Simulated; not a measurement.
Species: (SiH3SiO1.5)8 cube (charge 0, multiplicity 1).

The numbers are results of an electronic-structure code with PBE-D3(BJ)/def2-SVP, not measurements. No frequencies were computed at this level.

Input:
```yaml
crystal:
  periodic: [false, false, false]
  atoms:
    - { symbol: Si, position_ang: [2.199403, -0.000221, 1.555702] }
    - { symbol: Si, position_ang: [0.000446, 2.198501, 1.554272] }
    - { symbol: Si, position_ang: [-2.198309, -0.00024, 1.553901] }
    - { symbol: Si, position_ang: [0.000382, -2.19912, 1.555387] }
    - { symbol: Si, position_ang: [2.197932, 0.000022, -1.554429] }
    - { symbol: Si, position_ang: [-0.000045, 2.199369, -1.555048] }
    - { symbol: Si, position_ang: [-2.199734, 0.00004, -1.555227] }
    - { symbol: Si, position_ang: [-0.000072, -2.198298, -1.554533] }
    - { symbol: O, position_ang: [1.327335, 1.326909, 1.877318] }
    - { symbol: O, position_ang: [1.326665, -1.326534, 1.878495] }
    - { symbol: O, position_ang: [2.653489, -0.001189, 0.000308] }
    - { symbol: O, position_ang: [-1.327591, 1.327707, 1.875345] }
    - { symbol: O, position_ang: [0.002097, 2.654882, -0.000193] }
    - { symbol: O, position_ang: [-1.327184, -1.32754, 1.876556] }
    - { symbol: O, position_ang: [-2.655245, -0.001242, -0.000341] }
    - { symbol: O, position_ang: [0.001989, -2.653816, 0.00024] }
    - { symbol: O, position_ang: [1.326877, 1.32727, -1.87739] }
    - { symbol: O, position_ang: [1.326694, -1.326823, -1.878633] }
    - { symbol: O, position_ang: [-1.327651, 1.327563, -1.875167] }
    - { symbol: O, position_ang: [-1.327497, -1.32709, -1.876491] }
    - { symbol: Si, position_ang: [4.047264, -0.000477, 2.861779] }
    - { symbol: H, position_ang: [4.268938, -1.268691, 3.576173] }
    - { symbol: H, position_ang: [4.02987, 1.027458, 3.915744] }
    - { symbol: H, position_ang: [5.297529, 0.238509, 2.121831] }
    - { symbol: Si, position_ang: [0.0005, 4.045771, 2.860788] }
    - { symbol: H, position_ang: [-0.456358, 3.800606, 4.238759] }
    - { symbol: H, position_ang: [-0.867553, 5.12641, 2.364472] }
    - { symbol: H, position_ang: [1.326222, 4.668593, 3.010225] }
    - { symbol: Si, position_ang: [-4.045469, -0.000211, 2.860485] }
    - { symbol: H, position_ang: [-4.792899, -1.268438, 2.834871] }
    - { symbol: H, position_ang: [-5.03537, 1.025758, 2.492922] }
    - { symbol: H, position_ang: [-3.767038, 0.241767, 4.285804] }
    - { symbol: Si, position_ang: [0.000674, -4.046806, 2.8616] }
    - { symbol: H, position_ang: [-0.451369, -5.264682, 2.168656] }
    - { symbol: H, position_ang: [-0.871034, -3.939629, 4.043285] }
    - { symbol: H, position_ang: [1.326237, -4.391809, 3.40171] }
    - { symbol: Si, position_ang: [4.045996, 0.000559, -2.859684] }
    - { symbol: H, position_ang: [4.794211, -1.267129, -2.833412] }
    - { symbol: H, position_ang: [5.035176, 1.026767, -2.490513] }
    - { symbol: H, position_ang: [3.768773, 0.243047, -4.285101] }
    - { symbol: Si, position_ang: [-0.001568, 4.046534, -2.862021] }
    - { symbol: H, position_ang: [-0.455396, 5.264067, -2.169632] }
    - { symbol: H, position_ang: [-0.874524, 3.937846, -4.042771] }
    - { symbol: H, position_ang: [1.322896, 4.392537, -3.403928] }
    - { symbol: Si, position_ang: [-4.046527, 0.001045, -2.862858] }
    - { symbol: H, position_ang: [-4.268326, -1.266438, -3.578448] }
    - { symbol: H, position_ang: [-4.027388, 1.029831, -3.916092] }
    - { symbol: H, position_ang: [-5.297343, 0.241258, -2.124327] }
    - { symbol: Si, position_ang: [-0.001162, -4.046232, -2.860081] }
    - { symbol: H, position_ang: [-0.458947, -3.801583, -4.237843] }
    - { symbol: H, position_ang: [-0.870173, -5.125648, -2.362498] }
    - { symbol: H, position_ang: [1.323779, -4.670341, -3.00997] }
basis:
  gaussian: { orbitals: def2-svp }
hamiltonian:
  xc: pbe
  dispersion: d3bj
relax:
  max_steps: 150
  f_tol: 0.02
scf:
  lower_state_search: "off"
```

Output:

```
[...]
reference -150876.91593071 eV, -5544.6243924069 hartree; 172, 172 occupied and 404, 404 virtual orbitals, 6244 factors
relax step   2: F+E_penalty+E_count = -150879.44178609 eV  Δ(F+E_penalty+E_count) = -1.519e0 eV  max|allowed force component| = 8.340e-1 eV/Å  Δτ_max = 0.1086 Å  (19 SCF iters, accepted)
these checks for a lower state are left out or cut short: stability, starts, cluster_reference, orbital_swaps, neighbouring_geometries, increment
6244 factors; their error is unknown
mean field -150877.32249322 eV, -5544.6393333036 hartree, gradient 1.5e-6 eV, S^2 0.000000; 0 other end points of the search recorded, 0 dependent functions left out
reference -150877.32260005 eV, -5544.6393372294 hartree; 172, 172 occupied and 404, 404 virtual orbitals, 6244 factors
relax step   3: F+E_penalty+E_count = -150879.77595351 eV  Δ(F+E_penalty+E_count) = -3.342e-1 eV  max|allowed force component| = 2.062e-1 eV/Å  Δτ_max = 0.2000 Å  (19 SCF iters, accepted)
these checks for a lower state are left out or cut short: stability, starts, cluster_reference, orbital_swaps, neighbouring_geometries, increment
6244 factors; their error is unknown
mean field -150877.36401692 eV, -5544.6408592714 hartree, gradient 1.2e-6 eV, S^2 0.000000; 0 other end points of the search recorded, 0 dependent functions left out
reference -150877.36412365 eV, -5544.6408631936 hartree; 172, 172 occupied and 404, 404 virtual orbitals, 6244 factors
relax step   4: F+E_penalty+E_count = -150879.81847217 eV  Δ(F+E_penalty+E_count) = -4.252e-2 eV  max|allowed force component| = 8.548e-2 eV/Å  Δτ_max = 0.1800 Å  (19 SCF iters, accepted)
these checks for a lower state are left out or cut short: stability, starts, cluster_reference, orbital_swaps, neighbouring_geometries, increment
6244 factors; their error is unknown
mean field -150877.37661353 eV, -5544.6413221882 hartree, gradient 9.9e-7 eV, S^2 0.000000; 0 other end points of the search recorded, 0 dependent functions left out
reference -150877.37671969 eV, -5544.6413260897 hartree; 172, 172 occupied and 404, 404 virtual orbitals, 6244 factors
relax step   5: F+E_penalty+E_count = -150879.83104169 eV  Δ(F+E_penalty+E_count) = -1.257e-2 eV  max|allowed force component| = 2.360e-1 eV/Å  Δτ_max = 0.1952 Å  (19 SCF iters, accepted)
these checks for a lower state are left out or cut short: stability, starts, cluster_reference, orbital_swaps, neighbouring_geometries, increment
6244 factors; their error is unknown
mean field -150877.39956842 eV, -5544.6421657648 hartree, gradient 2.6e-6 eV, S^2 0.000000; 0 other end points of the search recorded, 0 dependent functions left out
reference -150877.39967458 eV, -5544.6421696661 hartree; 172, 172 occupied and 404, 404 virtual orbitals, 6244 factors
relax step   6: F+E_penalty+E_count = -150879.85255050 eV  Δ(F+E_penalty+E_count) = -2.151e-2 eV  max|allowed force component| = 1.076e-1 eV/Å  Δτ_max = 0.0308 Å  (20 SCF iters, accepted)
these checks for a lower state are left out or cut short: stability, starts, cluster_reference, orbital_swaps, neighbouring_geometries, increment
6244 factors; their error is unknown
mean field evaluation 64: about -150877.4273 eV, gradient 3.0e-1 eV
mean field -150877.42761790 eV, -5544.6431965641 hartree, gradient 1.4e-6 eV, S^2 0.000000; 0 other end points of the search recorded, 0 dependent functions left out
reference -150877.42772370 eV, -5544.6432004523 hartree; 172, 172 occupied and 404, 404 virtual orbitals, 6244 factors
relax step   7: F+E_penalty+E_count = -150879.88335698 eV  Δ(F+E_penalty+E_count) = -3.081e-2 eV  max|allowed force component| = 1.388e-2 eV/Å  Δτ_max = 0.1565 Å  (19 SCF iters, accepted)
these checks for a lower state are left out or cut short: stability, starts, cluster_reference, orbital_swaps, neighbouring_geometries, increment
6244 factors; their error is unknown
mean field -150877.43462310 eV, -5544.6434540005 hartree, gradient 2.6e-6 eV, S^2 0.000000; 0 other end points of the search recorded, 0 dependent functions left out
reference -150877.43472826 eV, -5544.6434578651 hartree; 172, 172 occupied and 404, 404 virtual orbitals, 6244 factors
relax step   8: F+E_penalty+E_count = -150879.89192527 eV  Δ(F+E_penalty+E_count) = -8.568e-3 eV  max|allowed force component| = 2.405e-1 eV/Å  Δτ_max = 0.1951 Å  (18 SCF iters, accepted)
these checks for a lower state are left out or cut short: stability, starts, cluster_reference, orbital_swaps, neighbouring_geometries, increment
6244 factors; their error is unknown
mean field -150877.44887040 eV, -5544.6439775794 hartree, gradient 2.8e-6 eV, S^2 0.000000; 0 other end points of the search recorded, 0 dependent functions left out
reference -150877.44897552 eV, -5544.6439814424 hartree; 172, 172 occupied and 404, 404 virtual orbitals, 6244 factors
relax step   9: F+E_penalty+E_count = -150879.90456274 eV  Δ(F+E_penalty+E_count) = -1.264e-2 eV  max|allowed force component| = 1.231e-1 eV/Å  Δτ_max = 0.0573 Å  (19 SCF iters, accepted)
these checks for a lower state are left out or cut short: stability, starts, cluster_reference, orbital_swaps, neighbouring_geometries, increment
6244 factors; their error is unknown
mean field -150877.46023104 eV, -5544.6443950751 hartree, gradient 2.7e-6 eV, S^2 0.000000; 0 other end points of the search recorded, 0 dependent functions left out
reference -150877.46033566 eV, -5544.6443989198 hartree; 172, 172 occupied and 404, 404 virtual orbitals, 6244 factors
relax step  10: F+E_penalty+E_count = -150879.91589749 eV  Δ(F+E_penalty+E_count) = -1.133e-2 eV  max|allowed force component| = 8.020e-3 eV/Å  Δτ_max = 0.0811 Å  (19 SCF iters, accepted)
these checks for a lower state are left out or cut short: stability, starts, cluster_reference, orbital_swaps, neighbouring_geometries, increment
6244 factors; their error is unknown
mean field evaluation 96: about -150877.4646 eV, gradient 8.7e-7 eV
mean field -150877.46461578 eV, -5544.6445562112 hartree, gradient 8.7e-7 eV, S^2 0.000000; 0 other end points of the search recorded, 0 dependent functions left out
reference -150877.46471962 eV, -5544.6445600275 hartree; 172, 172 occupied and 404, 404 virtual orbitals, 6244 factors
relax step  11: F+E_penalty+E_count = -150879.91997055 eV  Δ(F+E_penalty+E_count) = -4.073e-3 eV  max|allowed force component| = 7.324e-2 eV/Å  Δτ_max = 0.1156 Å  (19 SCF iters, accepted)
these checks for a lower state are left out or cut short: stability, starts, cluster_reference, orbital_swaps, neighbouring_geometries, increment
6244 factors; their error is unknown
mean field -150877.46748287 eV, -5544.6446615750 hartree, gradient 2.9e-6 eV, S^2 0.000000; 0 other end points of the search recorded, 0 dependent functions left out
reference -150877.46758653 eV, -5544.6446653842 hartree; 172, 172 occupied and 404, 404 virtual orbitals, 6244 factors
relax step  12: F+E_penalty+E_count = -150879.92197953 eV  Δ(F+E_penalty+E_count) = -2.009e-3 eV  max|allowed force component| = 4.253e-2 eV/Å  Δτ_max = 0.0426 Å  (19 SCF iters, accepted)
these checks for a lower state are left out or cut short: stability, starts, cluster_reference, orbital_swaps, neighbouring_geometries, increment
6244 factors; their error is unknown
mean field -150877.46917104 eV, -5544.6447236138 hartree, gradient 2.7e-6 eV, S^2 0.000000; 0 other end points of the search recorded, 0 dependent functions left out
reference -150877.46927442 eV, -5544.6447274132 hartree; 172, 172 occupied and 404, 404 virtual orbitals, 6244 factors
relax step  13: F+E_penalty+E_count = -150879.92346799 eV  Δ(F+E_penalty+E_count) = -1.488e-3 eV  max|allowed force component| = 1.353e-2 eV/Å  Δτ_max = 0.0545 Å  (19 SCF iters, accepted)
these checks for a lower state are left out or cut short: stability, starts, cluster_reference, orbital_swaps, neighbouring_geometries, increment
6244 factors; their error is unknown
mean field -150877.46983286 eV, -5544.6447479354 hartree, gradient 2.6e-6 eV, S^2 0.000000; 0 other end points of the search recorded, 0 dependent functions left out
reference -150877.46993616 eV, -5544.6447517318 hartree; 172, 172 occupied and 404, 404 virtual orbitals, 6244 factors
relax step  14: F+E_penalty+E_count = -150879.92390849 eV  Δ(F+E_penalty+E_count) = -4.405e-4 eV  max|allowed force component| = 8.461e-3 eV/Å  Δτ_max = 0.0260 Å  (20 SCF iters, accepted)
Total energy: -150879.92401179 eV, -5544.7349373476 hartree
Atom 0 at     2.263749     0.000573     1.615390 Å, force     0.002235    -0.004147     0.003542 eV/Å
Atom 1 at     0.014708     2.276685     1.594999 Å, force    -0.002528     0.001565    -0.001455 eV/Å
Atom 2 at    -2.276502    -0.014469     1.595271 Å, force    -0.003366     0.003318    -0.003634 eV/Å
Atom 3 at    -0.000047    -2.263652     1.615573 Å, force     0.004903    -0.001012     0.000295 eV/Å
Atom 4 at     2.263217    -0.012985    -1.614902 Å, force    -0.001163    -0.001874    -0.002729 eV/Å
Atom 5 at    -0.000327     2.277080    -1.597050 Å, force     0.001248     0.001110    -0.000255 eV/Å
Atom 6 at    -2.277243     0.000040    -1.596389 Å, force    -0.005130    -0.000132     0.000232 eV/Å
Atom 7 at     0.013433    -2.263319    -1.614466 Å, force     0.003194    -0.000252    -0.000800 eV/Å
Atom 8 at     1.385378     1.384749     1.926665 Å, force    -0.002393    -0.000129    -0.004176 eV/Å
Atom 9 at     1.337824    -1.337396     1.985366 Å, force    -0.007548     0.004389     0.000392 eV/Å
Atom 10 at     2.673735    -0.042091     0.000374 Å, force    -0.001159    -0.000842    -0.004055 eV/Å
Atom 11 at    -1.334083     1.334325     1.857863 Å, force     0.002221    -0.002276    -0.001197 eV/Å
Atom 12 at     0.044250     2.764043    -0.001129 Å, force     0.004035    -0.006370     0.001249 eV/Å
Atom 13 at    -1.384128    -1.384967     1.925969 Å, force     0.000094     0.001268    -0.003273 eV/Å
Atom 14 at    -2.765094    -0.043833    -0.000639 Å, force     0.008461    -0.003719     0.002262 eV/Å
Atom 15 at     0.043046    -2.674496     0.000668 Å, force     0.001066     0.002525    -0.001880 eV/Å
Atom 16 at     1.338677     1.339360    -1.926497 Å, force    -0.001826    -0.003515     0.002878 eV/Å
Atom 17 at     1.382611    -1.382444    -1.985321 Å, force    -0.006278     0.005928     0.006379 eV/Å
Atom 18 at    -1.381406     1.381035    -1.862321 Å, force     0.000022     0.003550     0.004540 eV/Å
Atom 19 at    -1.339065    -1.338750    -1.924831 Å, force     0.003475     0.000242     0.001123 eV/Å
Atom 20 at     4.202919    -0.005988     2.907397 Å, force    -0.005518     0.001721    -0.002697 eV/Å
Atom 21 at     4.986028    -1.261548     2.638370 Å, force     0.002516    -0.001864    -0.000434 eV/Å
Atom 22 at     3.849788     0.051997     4.367920 Å, force    -0.001872    -0.000801     0.005131 eV/Å
Atom 23 at     5.049122     1.186898     2.556572 Å, force     0.002197     0.002205     0.000555 eV/Å
Atom 24 at    -0.065910     4.142249     2.988830 Å, force     0.003404     0.003256     0.000450 eV/Å
Atom 25 at    -0.095822     3.696840     4.425374 Å, force     0.000139     0.000033    -0.000829 eV/Å
Atom 26 at    -1.307283     4.939702     2.695930 Å, force     0.000381    -0.000231    -0.000784 eV/Å
Atom 27 at     1.141955     5.010501     2.767075 Å, force     0.001099    -0.001708    -0.002219 eV/Å
Atom 28 at    -4.141251     0.064958     2.990219 Å, force    -0.003061    -0.003341     0.000810 eV/Å
Atom 29 at    -5.009348    -1.142939     2.768233 Å, force     0.001672    -0.001694    -0.002353 eV/Å
Atom 30 at    -4.939431     1.306243     2.699149 Å, force     0.000464     0.000291    -0.001255 eV/Å
Atom 31 at    -3.694583     0.093793     4.426360 Å, force    -0.000176    -0.000290     0.000005 eV/Å
Atom 32 at     0.005197    -4.202227     2.908576 Å, force    -0.001092     0.001932     0.000044 eV/Å
Atom 33 at    -1.202116    -5.035900     2.576018 Å, force     0.003322     0.000894     0.001729 eV/Å
Atom 34 at    -0.027122    -3.847458     4.369880 Å, force    -0.000001    -0.000153    -0.001017 eV/Å
Atom 35 at     1.248451    -4.998991     2.621239 Å, force    -0.002694     0.000743     0.001533 eV/Å
Atom 36 at     4.201603     0.055955    -2.906219 Å, force     0.001629    -0.001272    -0.002908 eV/Å
Atom 37 at     5.048011    -1.155570    -2.626897 Å, force    -0.001280    -0.001546     0.001361 eV/Å
Atom 38 at     4.986387     1.293171    -2.565095 Å, force     0.000500    -0.000097    -0.000274 eV/Å
Atom 39 at     3.848546     0.084926    -4.367924 Å, force    -0.003317    -0.000467     0.000119 eV/Å
Atom 40 at    -0.002709     4.144868    -2.990381 Å, force    -0.000307    -0.000793     0.001482 eV/Å
Atom 41 at    -1.211371     4.994264    -2.707036 Å, force     0.001600    -0.000937    -0.000457 eV/Å
Atom 42 at    -0.037833     3.700949    -4.427368 Å, force    -0.000302     0.002865     0.002146 eV/Å
Atom 43 at     1.239687     4.959991    -2.756609 Å, force    -0.001590    -0.000993    -0.000091 eV/Å
Atom 44 at    -4.144148     0.001223    -2.990795 Å, force     0.004456    -0.000534     0.004373 eV/Å
Atom 45 at    -4.945377    -1.252918    -2.774634 Å, force    -0.002673    -0.003296     0.001219 eV/Å
Atom 46 at    -3.699632     0.060683    -4.426441 Å, force    -0.001021    -0.000387    -0.003593 eV/Å
Atom 47 at    -5.007168     1.196012    -2.692136 Å, force    -0.001589     0.004100     0.000525 eV/Å
Atom 48 at    -0.056128    -4.200937    -2.906925 Å, force     0.001251    -0.001320    -0.002836 eV/Å
Atom 49 at    -0.084769    -3.846159    -4.368233 Å, force     0.000355     0.002504     0.000005 eV/Å
Atom 50 at    -1.293809    -4.985450    -2.566682 Å, force     0.000771    -0.000108    -0.000390 eV/Å
Atom 51 at     1.154990    -5.048229    -2.628363 Å, force     0.001172     0.001656     0.001211 eV/Å
Dipole moment:    -0.000092     0.000203     0.000914 e Å
Checks for a lower state left out: stability, starts, cluster_reference, orbital_swaps, neighbouring_geometries, increment
```

Cost: roughly 29 core-minutes.
